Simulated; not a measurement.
Delta-SCF ionisation energy (eV) across the periodic table, neutral atoms in their NIST ground configurations, period by period with the f blocks last; some elements are not shown. Method: scalar-relativistic Kohn-Sham, BLYP, spin-unpolarised, spherical densities, finite nucleus; Fermi nuclear charge, rms radius of each element as measured or else 0.836 A^(1/3) + 0.57 fm; computed with a radial shooting solver on a logarithmic mesh with Libxc functionals.

Li 5.322  Be 9.439  B 8.173  C 10.829  N 13.574  O 16.428  F 19.400  Ne 22.496
Mg 7.894  Al 5.627  Si 7.589  P 9.576  S 11.619  Cl 13.730  Ar 15.918
K 4.359  Ca 6.230  Sc 6.824  Ti 7.287  V 7.270  Cr 6.970  Mn 8.401  Fe 8.728  Co 6.630  Ni 6.497  Cu 8.276  Zn 9.940  Ga 5.669  Ge 7.364  As 9.031  Se 10.705  Br 12.400  Kr 14.126
Rb 4.193  Sr 5.809  Zr 7.060  Nb 6.668  Mo 6.935  Tc 8.123  Ru 7.365  Rh 7.547  Pd 9.078  Ag 7.871  Cd 9.318  In 5.357  Sn 6.801  Sb 8.197  Te 9.578  I 10.959  Xe 12.351
Cs 3.882  Ba 5.273  Lu 5.151  Hf 6.378  Ta 8.391  W 8.812  Re 9.187  Os 9.527  Ir 9.842  Pt 9.235  Au 9.461  Hg 10.689  Tl 5.191  Pb 6.539  Bi 7.824  Po 9.083  At 10.330  Rn 11.577
Fr 4.050  Ra 5.362  Lr 3.772  Rf 5.501  Db 6.521  Sg 7.498  Bh 8.448  Hs 9.381
La 6.087  Ce 6.291  Pr 5.649  Nd 5.731  Pm 5.810  Sm 5.888  Eu 5.965  Gd 6.571  Tb 6.117  Dy 6.193  Ho 6.269  Er 6.346  Tm 6.424  Yb 6.503
Ac 4.951  Th 6.009  Pa 5.224  U 5.248  Np 6.732  Pu 6.284  Am 6.355  Cm 5.085  Bk 6.498  Cf 6.571  Es 6.645  Fm 6.720  Md 6.797  No 6.875

Spin polarisation and multiplet splitting are left out, so open shells lie too high by an amount that depends on their filling. Spin-orbit splitting is averaged out at the scalar-relativistic level.

Timing: 208 timed runs behind this took 0.06 to 0.44 s of wall time each (median 0.17 s), on one thread (processor not recorded).
